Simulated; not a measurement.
Polarisabilities and homonuclear dispersion coefficients (atomic units). Code: a radial shooting solver on a logarithmic mesh with Libxc functionals. Model: scalar-relativistic Kohn-Sham, LB94 model potential, spin-polarised, spherical densities, finite nucleus; open shells are filled with parallel spins first (spin-orbit coupling, left out, can overturn this in heavy ions); Fermi nuclear charge, rms radius of each element as measured or else 0.836 A^(1/3) + 0.57 fm. Response by self-consistent Sternheimer equations with the Hartree and adiabatic LDA kernel, the relativistic mass of each level held fixed and spin-orbit coupling left out. For heavy and open-shell atoms this level of theory can miss by tens of per cent. "Uncoupled" leaves out the induced potential. Quadrupole and octupole values are given only where no p, d or f shell is open.

| species | configuration | alpha1 (bohr^3) | alpha1, uncoupled | alpha2 (bohr^5) | alpha3 (bohr^7) | C6 | C8 | recommended alpha1 |
|---|---|---|---|---|---|---|---|---|
| Yb2+ | [Xe] 4f14 | 6.750 | 15.70 | 15.26 | 142.3 | 34.12 | 446.9 | - |
| Tl2+ | [Xe] 4f14 5d10 6s1 | 10.82 | 19.03 | 37.62 | 257.7 | 69.61 | 1234 | - |
| Sg | [Rn] 5f14 6d4 7s2 | 50.82 | 103.4 | - | - | 624.9 | - | 40 +/- 4 |
| Am | [Rn] 5f7 7s2 | 102.9 | 193.9 | - | - | - | - | 131 +/- 25 |
| Pa2+ | [Rn] 5f2 6d1 | 19.75 | 31.56 | - | - | 153.7 | - | - |
| Rb+ | [Kr] | 9.321 | 14.67 | 36.85 | 311.7 | 56.51 | 1229 | - |
| Ca3+ | [Ne] 3s2 3p5 | 2.580 | 4.153 | - | - | 7.000 | - | - |
| Br+ | [Ar] 3d10 4s2 4p4 | 12.18 | 18.77 | - | - | 74.70 | - | - |
| Er3+ | [Xe] 4f11 | 4.821 | 9.274 | - | - | 25.10 | - | - |
| La | [Xe] 5d1 6s2 | 151.0 | 289.0 | - | - | 2454 | - | 215 +/- 20 |

Recommended values: Schwerdtfeger and Nagle, table of static dipole polarisabilities (2023 update), measured or computed.

Timing: 10 timed runs behind this needed 0.93 to 4.6 s of wall time each (median 2.9 s), on one thread (processor not recorded).
